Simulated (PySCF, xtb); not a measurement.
CF₃, SMILES F[C-](F)F, charge -1.

Harmonic wavenumbers (cm⁻¹) from GFN2-xTB (xtb) at its own minimum, in rising order: 396, 396, 536, 769, 770, 988.

Q: What does ωB97X-D3(BJ)/def2-SVPD (PySCF 2.14.0) give at its own minimum? (The exact figures need the calculation; the answer reports its results.)

A: 459, 459, 627, 790, 790, 998. Paired by order, the mean absolute difference is 44 cm⁻¹ and the zero-point energies are 5.5 and 5.9 kcal/mol.
